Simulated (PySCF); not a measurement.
# Computed properties of C3H12OSi2, SMILES CC[SiH2]C[SiH2]O

C₃H₁₂OSi₂, SMILES CC[SiH2]C[SiH2]O. Geometry: B3LYP-D3(BJ)/def2-SVP. This is a generated structure with no PubChem entry under its InChIKey; it may be hypothetical. Other conformers were not sampled. All values are computed for the isolated molecule unless a solvent is named; none is compared with measurement here.

**Structure.** All 48 harmonic modes at B3LYP-D3(BJ)/def2-SVP (PySCF) are real, so it is a minimum. With heavy atoms numbered as in [CH3:1][CH2:2][SiH2:3][CH2:4][SiH2:5][OH:6], the shortest bond between them is C1–C2 at 1.534 Å and the longest C2–Si3 at 1.892 Å.

**Vibrations.** The strongest infrared lines (harmonic, unscaled, degenerate partners summed) lie at 917 cm⁻¹ (278 km/mol, H 85 %, Si 9 %), 829 cm⁻¹ (276 km/mol, H 44 %, O 38 %, Si 15 %), 2191 cm⁻¹ (167 km/mol, H 97 %). The softest mode is at 34 cm⁻¹ and the zero-point energy is 88.2 kcal/mol.

**Electronic structure.** PBE0/def2-TZVP (PySCF) places the frontier levels at -8.20 and 0.21 eV, a gap of 8.41 eV, and gives a dipole moment of 1.96 D. PBE/def2-TZVP (PySCF) at the same geometry gives -6.82 and -0.65 eV, so its gap is 2.24 eV narrower. An orbital gap is neither the optical nor the fundamental gap.

**Excitations.** TDA-ωB97X/def2-SVPD (PySCF) has S1 at 7.46 eV (166 nm, f = 0.030, weak); the most intense of the 6 singlets computed lies at 8.69 eV (f = 0.04). T1 (TDA) is at 7.14 eV, 0.32 eV under S1. TDA-PBE/def2-SVPD (PySCF) puts S1 at 6.16 eV. No vertical singlet excitation falls in the visible range (under 3.1 eV).

**NMR.** GIAO shifts at HF/pcSseg-1 (PySCF) (non-relativistic, atoms alike by connectivity averaged): ¹³C from -2.6 to 12.4 ppm against TMS; ¹H from 0.1 to 4.6 ppm against TMS; ²⁹Si from -28.5 to -17.1 ppm against TMS.

**Solvation.** SMD-PBE0/6-31G* (PySCF) gives -2.6 kcal/mol in water, -5.6 kcal/mol in acetone, -4.6 kcal/mol in tetrahydrofuran (1 M in both phases, gas-phase geometry); of these solvents acetone holds the molecule best.
